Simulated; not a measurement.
Reactions of C2H11NSi2 (`CC[SiH](N)[SiH3]`).

Isolated molecules relaxed with PBE0-D4/def2-TZVP; ΔE leaves out vibrations. CCSD(T)/CBS is the MP2 limit (def2-TZVPP, def2-QZVPP) plus CCSD(T) − MP2 in def2-TZVPP, frozen cores. This one scheme is used for every species, atoms too. DFT in def2-TZVPP. Open shells (•) are unrestricted, without spin–orbit coupling. Spin–orbit coupling would lower the free atoms: a little for C, Si. Bonds to Br, Mg, Se are less sure, by a few kJ/mol each and by 10 to 20 or more in all where they break to atoms, as the def2 sets lack core-valence functions. Scalar relativity is left out up to krypton. One conformer a species, not always the lowest.

| reaction | CCSD(T)/CBS(def2) (kJ/mol) |
| --- | --- |
| `CC[SiH](N)[SiH3]` → `C[SiH2]N(C)[SiH3]` | ? |
| `CC[SiH](N)[SiH3]` + `O[SiH3]` → `N[SiH]([SiH3])O[SiH3]` + `CC` | -131 |
| `CC[SiH](N)[SiH3]` + `CBN[SiH3]` → `CBN([SiH3])[SiH3]` + `CC[SiH2]N` | -41 |
| `CC[SiH](N)[SiH3]` + `[CH3][Mg][OH]` → `[CH3][Mg][O][SiH3]` + `CC[SiH2]N` | -128 |
| `CC[SiH](N)[SiH3]` + `[Br][Mg][Br]` → `N[SiH]([SiH3])Br` + `C[CH2][Mg][Br]` | 113 |
| `CC[SiH](N)[SiH3]` + `C=C` → `C=C[SiH](N)CC` + SiH₄ | ? |
| `CC[SiH](N)[SiH3]` + `S[SiH2]C[SeH]` → `N[SiH]([SiH3])[SeH]` + `CCC[SiH2]S` | ? |
| `CC[SiH](N)[SiH3]` + `NBS` → `[SiH3]NBS` + `CC[SiH2]N` | -46 |
| `CC[SiH](N)[SiH3]` + H₂ → `N[SiH2][SiH3]` + `CC` | -24 |
| `CC[SiH](N)[SiH3]` → 2 C• + 11 H• + N• + 2 Si• | 5549 |

Q: Fill in the missing values. (Best estimate.)

A: The calculation gave: `CC[SiH](N)[SiH3]` → `C[SiH2]N(C)[SiH3]`: -28.7 kJ/mol; `CC[SiH](N)[SiH3]` + `C=C` → `C=C[SiH](N)CC` + SiH₄: -10.8 kJ/mol; `CC[SiH](N)[SiH3]` + `S[SiH2]C[SeH]` → `N[SiH]([SiH3])[SeH]` + `CCC[SiH2]S`: -82.2 kJ/mol.

Largest T1 diagnostic: 0.012, for `[SiH3]NBS`.

Wall-clock times of runs on species here (2 to 17 atoms): PBE0-D4/def2-TZVPP single point (23 runs), 0.05 to 9.5 s each on 2 to 4 threads, plus one NVIDIA H100 GPU for 6 of the runs; PBE0-D4/def2-TZVP vibrational analysis (18 runs), 0.15 s to 3.9 min each on 2 to 4 threads, plus one NVIDIA H100 GPU for 3 of the runs. They ran on various AMD EPYC, Arm Neoverse and Intel Xeon processors (where recorded). Some hosts and some GPUs were shared, and the program was a development build.
